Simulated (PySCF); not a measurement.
# Computed properties of In(Cl)2(OH)(OH2) (Cl2H3InO2), SMILES O.[In]([Cl])([OH])[Cl] (of its parts, which are bonded in the computed structure), neutral, multiplicity 1

In(Cl)2(OH)(OH2) (Cl2H3InO2), SMILES O.[OH][In]([Cl])[Cl] (of its parts, which are bonded in the computed structure), neutral, multiplicity 1. Geometry: PBE0-D3(BJ)/def2-SVP. The def2 effective core potentials stand for the cores of In; spin–orbit coupling is left out. The values are those of a single conformer. All values are computed for the isolated molecule unless a solvent is named; none is compared with measurement here.

**Structure.** All 18 harmonic modes at PBE0-D3(BJ)/def2-SVP (PySCF) are real, so it is a minimum.

**Vibrations.** The strongest infrared lines (harmonic, unscaled, degenerate partners summed) lie at 903 cm⁻¹ (263 km/mol, H 94 %), 3482 cm⁻¹ (225 km/mol, H 95 %), 3880 cm⁻¹ (138 km/mol, H 94 %). The softest mode is at 76 cm⁻¹ and the zero-point energy is 25.7 kcal/mol.

**Electronic structure.** M06-2X/def2-TZVP (PySCF) places the frontier levels at -10.28 and -1.19 eV, a gap of 9.09 eV, and gives a dipole moment of 3.00 D and a mean polarisability of 66.2 bohr³. PBE/def2-TZVP (PySCF) at the same geometry gives -7.32 and -2.97 eV, so its gap is 4.74 eV narrower. An orbital gap is neither the optical nor the fundamental gap.

**Excitations.** TDA-CAM-B3LYP/def2-SVPD (PySCF) has S1 at 5.63 eV (220 nm, f = 0.006, weak); the most intense of the 10 singlets computed lies at 7.31 eV (f = 0.17). T1 (TDA) is at 5.20 eV, 0.43 eV under S1. TDA-PBE/def2-SVPD (PySCF) puts S1 at 4.44 eV. No vertical singlet excitation falls in the visible range (under 3.1 eV).
